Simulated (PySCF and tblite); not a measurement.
Results of a calculation; reference values are marked as such.
2 regioisomers of C₈H₁₀O₂:

```json
{"isomer": "A", "SMILES": "[CH3:1][O:2][C:3](=[O:4])[C:5]1=[CH:6][CH2:7][CH:8]=[CH:9][CH2:10]1"}
{"isomer": "B", "SMILES": "[CH3:1][O:2][C:3](=[O:4])[CH:5]1[CH:6]=[CH:7][CH2:8][CH:9]=[CH:10]1"}
```

Protocol: conformer search, at most 4 conformers an isomer, GFN2-xTB geometries, energies B3LYP/def2-SVP (IEF-PCM, dichloromethane) (D3(BJ) added where defined), weights at 298.15 K with GFN2-xTB thermal terms. Programs: PySCF with density fitting and tblite.

Equilibrium rotational constants and dipole components of each isomer's leading conformer, in random order:

```
set  A (MHz)  B (MHz)  C (MHz)  abs μa  abs μb  abs μc (D)
  P     3269      818      662    0.70    2.65        0.01
  Q     2916      906      859    0.71    1.09        0.83
```

Question: Match sets and isomers.

Answer: P is A (Cs), Q is B (C1).

The whole study took 3.1 min on 1 thread of Arm Neoverse V1, on a host shared with other jobs (rough), peak memory 1.1 GiB, launched as `OMP_NUM_THREADS=1 python ens_run.py task.json out`.
